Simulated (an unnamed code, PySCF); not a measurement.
CH₇FOSi₃, SMILES [SiH2]1C[SiH2][Si]1(F)O. Atoms are numbered in the order given.

```xyz
13

O      2.1639     1.0206     0.0000
Si     0.8572     0.0030     0.0000
F      1.4441    -1.5290     0.0000
Si    -0.9544     0.2285    -1.4678
C     -2.0497    -0.3067     0.0000
Si    -0.9544     0.2285     1.4678
H      3.0429     0.6267     0.0000
H     -1.1020    -0.5872    -2.7087
H     -1.1912     1.6680    -1.7911
H     -3.0735     0.0971     0.0000
H     -2.1142    -1.4094     0.0000
H     -1.1912     1.6680     1.7911
H     -1.1020    -0.5872     2.7087
```
Charge 0, spin multiplicity 1.

Geometry: ωB97X-D3(BJ)/def2-SVP. The structure was generated by enumeration, and PubChem lists no compound with its InChIKey, so it may never have been made. The values are those of a single conformer.

Two levels are set side by side: PBE-D3(BJ)/def2-SVP (unnamed code) and ωB97X-D3(BJ)/def2-SVP (PySCF). Each level has its own optimised geometry; the coordinates shown are those of the second. Differences are taken from unrounded values.

| quantity | ωB97X-D3(BJ) |
|---|---|
| mean bond length (Å) | 1.611 |
| bond O1–Si2 (Å) | 1.656 |
| bond Si2–F3 (Å) | 1.641 |
| bond Si2–Si4 (Å) | 2.343 |
| bond Si2–Si6 (Å) | 2.343 |
| bond Si4–C5 (Å) | 1.908 |
| bond C5–Si6 (Å) | 1.908 |
| bond O1–H7 (Å) | 0.963 |
| bond Si4–H8 (Å) | 1.492 |
| bond Si4–H9 (Å) | 1.494 |
| bond C5–H10 (Å) | 1.101 |
| bond C5–H11 (Å) | 1.105 |
| bond Si6–H12 (Å) | 1.494 |
| bond Si6–H13 (Å) | 1.492 |

What does PBE-D3(BJ) give, and how far is it from ωB97X-D3(BJ)? (The exact figures need the calculation; the answer reports its results.)


```json
[
 {"quantity": "mean bond length (Å)", "PBE-D3(BJ)": "1.626", "PBE-D3(BJ) minus ωB97X-D3(BJ)": "0.016"},
 {"quantity": "bond O1–Si2 (Å)", "PBE-D3(BJ)": "1.672", "PBE-D3(BJ) minus ωB97X-D3(BJ)": "0.016"},
 {"quantity": "bond Si2–F3 (Å)", "PBE-D3(BJ)": "1.654", "PBE-D3(BJ) minus ωB97X-D3(BJ)": "0.013"},
 {"quantity": "bond Si2–Si4 (Å)", "PBE-D3(BJ)": "2.374", "PBE-D3(BJ) minus ωB97X-D3(BJ)": "0.031"},
 {"quantity": "bond Si2–Si6 (Å)", "PBE-D3(BJ)": "2.374", "PBE-D3(BJ) minus ωB97X-D3(BJ)": "0.031"},
 {"quantity": "bond Si4–C5 (Å)", "PBE-D3(BJ)": "1.923", "PBE-D3(BJ) minus ωB97X-D3(BJ)": "0.015"},
 {"quantity": "bond C5–Si6 (Å)", "PBE-D3(BJ)": "1.923", "PBE-D3(BJ) minus ωB97X-D3(BJ)": "0.015"},
 {"quantity": "bond O1–H7 (Å)", "PBE-D3(BJ)": "0.974", "PBE-D3(BJ) minus ωB97X-D3(BJ)": "0.011"},
 {"quantity": "bond Si4–H8 (Å)", "PBE-D3(BJ)": "1.507", "PBE-D3(BJ) minus ωB97X-D3(BJ)": "0.015"},
 {"quantity": "bond Si4–H9 (Å)", "PBE-D3(BJ)": "1.508", "PBE-D3(BJ) minus ωB97X-D3(BJ)": "0.013"},
 {"quantity": "bond C5–H10 (Å)", "PBE-D3(BJ)": "1.109", "PBE-D3(BJ) minus ωB97X-D3(BJ)": "0.008"},
 {"quantity": "bond C5–H11 (Å)", "PBE-D3(BJ)": "1.112", "PBE-D3(BJ) minus ωB97X-D3(BJ)": "0.007"},
 {"quantity": "bond Si6–H12 (Å)", "PBE-D3(BJ)": "1.508", "PBE-D3(BJ) minus ωB97X-D3(BJ)": "0.013"},
 {"quantity": "bond Si6–H13 (Å)", "PBE-D3(BJ)": "1.507", "PBE-D3(BJ) minus ωB97X-D3(BJ)": "0.015"}
]
```

GGA bonds tend to be longer and softer than those of functionals with exact exchange. Differences between two approximate levels are no errors against the true value.
